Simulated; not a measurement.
`[F][Sn]([F])([Br])[Br]` and `[CH3][Sn]([F])([F])[Br]` differ in one atom or group.

PBE0-D4/def2-TZVP geometries, multiplicity 1.

Elements past krypton have def2 core potentials. Scalar relativity is left out up to krypton.

```csv
property,`[F][Sn]([F])([Br])[Br]`
LUMO energy (B3LYP/def2-TZVPP) / eV,-3.69
HOMO–LUMO gap (B3LYP/def2-TZVPP) / eV,5.47
HOMO energy (PBE/def2-TZVPP) / eV,-8.10
size of the dipole moment (PBE/def2-TZVPP) / D,1.91
HOMO–LUMO gap (PBE/def2-TZVPP) / eV,3.85
HOMO–LUMO gap (PBE0/def2-TZVPP) / eV,6.06
```

**Question.** What does the change do to each property? (Estimate.)

**Answer.** The program gave:
```
                                      property  `[CH3][Sn]([F])([F])[Br]`  shift
           LUMO energy (B3LYP/def2-TZVPP) / eV                      -2.30   1.39
         HOMO–LUMO gap (B3LYP/def2-TZVPP) / eV                       6.39   0.92
             HOMO energy (PBE/def2-TZVPP) / eV                      -7.64   0.46
size of the dipole moment (PBE/def2-TZVPP) / D                       3.90   1.99
           HOMO–LUMO gap (PBE/def2-TZVPP) / eV                       4.73   0.88
          HOMO–LUMO gap (PBE0/def2-TZVPP) / eV                       7.00   0.94
```

With PBE0 the HOMO rises by 0.48 eV and the LUMO rises by 1.42 eV, so the gap widens by about 0.94 eV. PBE moves the HOMO by 0.46 eV and ωB97M-V by 0.46 eV. The zero-point energy changes by 92.8 kJ/mol with +9 modes. Dipoles are sizes alone; their direction can turn.

B3LYP here is the variant with VWN-RPA as its local correlation; programs differ in this.

Spin–orbit coupling is left out; it splits and shifts lone-pair levels of the heavy atoms by tenths of an eV.

Positive LUMOs are unbound, so they and the gaps depend on the basis.

Wall times of runs on species here (5 to 8 atoms): PBE0-D4/def2-TZVPP single point (2 runs), 3.4 to 4.5 s each; B97M-V/def2-TZVPP single point (2 runs), 9.5 to 11 s each; wB97M-V/def2-TZVPP single point (2 runs), 13 to 15 s each; PBE0-D4/def2-TZVP relaxation (2 runs), 25 to 36 s each; PBE0-D4/def2-TZVP vibrational analysis (2 runs), 2.5 to 2.6 min each. They ran on 4 threads of Arm Neoverse V1 or Arm Neoverse V2. The hosts were shared, so the times are rough. The program was a development build.
